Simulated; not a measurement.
Isoelectronic series with 78 electrons, each ion in its NIST ground configuration. Calculated with a radial shooting solver on a logarithmic mesh with Libxc functionals: scalar-relativistic Kohn-Sham, PBE, spin-polarised, spherical densities, point nucleus. Total energies (hartree) and mean radii <r> (bohr):

| ion | configuration | E (hartree) | 5d | 5p | 5s | 4f |
|---|---|---|---|---|---|---|
| Np15+ | [Xe] 4f14 5d10 | -28706.8139 | 0.8175 | 0.7206 | 0.6458 | 0.3459 |
| Cf20+ | [Xe] 4f14 5d10 | -32820.3661 | 0.7165 | 0.6447 | 0.5781 | 0.3133 |
| Lr25+ | [Xe] 4f14 5d10 | -37323.7516 | 0.6397 | 0.5832 | 0.5214 | 0.2866 |
| Hs30+ | [Xe] 4f14 5d10 | -42261.6196 | 0.5788 | 0.5323 | 0.4727 | 0.2643 |

Run times: 4 timed runs behind this took 0.41 to 0.43 s of wall time each, on one thread (processor not recorded).
